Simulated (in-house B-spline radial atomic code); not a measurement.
RPA and G0W0 for Ra, [Rn] 7s2, as one setting changes: the share of exact exchange in the PBE hybrid start. A dash marks a level of low quasi-particle weight. Computed with an all-electron radial atomic-structure program (B-spline basis): all electrons, scalar-relativistic (spin-free one-electron X2C), finite nucleus, each spin shell either full or empty, empty states to l = 9 with an (l + 1/2)⁻⁴ tail; G0W0 by contour deformation at full frequency.

Without the two-electron picture change, the correlation of inner shells comes somewhat too large for so heavy an element.

| share of exact exchange in the PBE hybrid start | mean-field level (eV) | G0W0 level (eV) | RPA correlation (Eh) |
| --- | --- | --- | --- |
| 0 | -3.268 | - | -7.8767 |
| 0.1 | -3.462 | - | -7.8186 |
| 0.2 | ? | ? | ? |
| 0.3 | ? | ? | ? |
| 0.4 | -4.032 | 7s -5.431 | -7.6568 |
| 0.5 | -4.219 | 7s -5.428 | -7.6063 |
| 0.6 | -4.405 | 7s -5.421 | -7.5571 |
| 0.7 | -4.589 | 7s -5.412 | -7.5093 |
| 0.8 | -4.771 | 7s -5.402 | -7.4626 |
| 0.9 | -4.951 | 7s -5.390 | -7.4171 |
| 1 | -5.130 | 7s -5.378 | -7.3727 |

Problem. What belongs in the row for 0.2?

Solution. mean-field level (eV): -3.653; G0W0 level (eV): 7s -5.417; RPA correlation (Eh): -7.7627.

Problem. What belongs in the row for 0.3?

Solution. mean-field level (eV): -3.844; G0W0 level (eV): 7s -5.428; RPA correlation (Eh): -7.7089.

Run times: 10 timed runs behind this needed 28 to 31 s of wall time each (median 29 s), on one thread (processor not recorded).
